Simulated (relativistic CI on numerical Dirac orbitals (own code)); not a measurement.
Computed by Dirac-Coulomb-Breit CI, separate exchange-only KLI orbitals for each configuration, model QED, unscaled Slater integrals (own radial code, finite nucleus).

Configuration list (outside the closed core [Ar] 3d10): 4s2 4p2, 4s 4p3, 4s2 4p 4d, 4p4, 4s2 4d2, 4s2 4p 4f, 4s 4p2 4d, 4s2 4f2, 4s 4p2 4f, 4p2 4d2, 4s2 4d 4f, 4p3 4d, 4s 4p 4d2, 4p2 4f2, 4p3 4f, 4s 4p 4d 4f, 4s 4p 4f2, 4p2 4d 4f, 4s2 4d 5s, 4s2 4p 5s, 4s2 4f 5s, 4p3 5s, 4s2 4p 5p, 4s 4p 4d 5s, 4s2 4p 5d, 4s 4p2 5s, 4s 4p 4f 5s, 4p2 4d 5s, 4s2 4p 5f, 4s 4p2 5p, 4s2 4p 5g, 4p2 4f 5s, 4s 4p2 5d, 4s2 5s2, 4s 4p2 5f, 4s2 4p 6s. Levels of other configurations are missing.

At this charge energies of transitions that change n are usually good to better than 1 %, and those within a shell (Δn = 0) to a few per cent.

Outline of the computed level scheme of Fr LVI. Lowest level of each configuration: 4s2 4p2 3P_0 at 0.000 eV; 4s 4p3 3P°_2 at 355.636 eV; 4s2 4p 4d 3F°_2 at 423.966 eV; 4s 4p2 4d 3D_1 at 557.527 eV; 4s2 4p 4f 3G_3 at 700.442 eV; 4p4 3P_2 at 736.716 eV.

Some strong electric-dipole decays among the lowest 45 levels: 4s2 4p 4d 3D°_1 → 4s2 4p2 3P_0 (5.6e+12 s⁻¹); 4s 4p2 4d 3D_2 → 4s 4p3 3P°_2 (4.2e+12 s⁻¹); 4s2 4p 4d 3P°_0 → 4s2 4p2 3P_1 (4.0e+12 s⁻¹); 4s2 4p 4d 3P°_1 → 4s2 4p2 3P_1 (3.7e+12 s⁻¹); 4s2 4p 4d 3F°_3 → 4s2 4p2 1D_2 (3.5e+12 s⁻¹); 4s 4p2 4d 3D_3 → 4s 4p3 3P°_2 (3.4e+12 s⁻¹); 4s2 4p 4d 3D°_2 → 4s2 4p2 1D_2 (2.9e+12 s⁻¹); 4s 4p2 4d 3P_1 → 4s 4p3 3P°_2 (2.7e+12 s⁻¹).

LS names give the leading component of a level, which can be under half, so a name can repeat, a term be missing and a line seem to break the LS rules.

Time and hardware: the calculation behind this needed 3 s of wall time on one thread (processor not recorded).
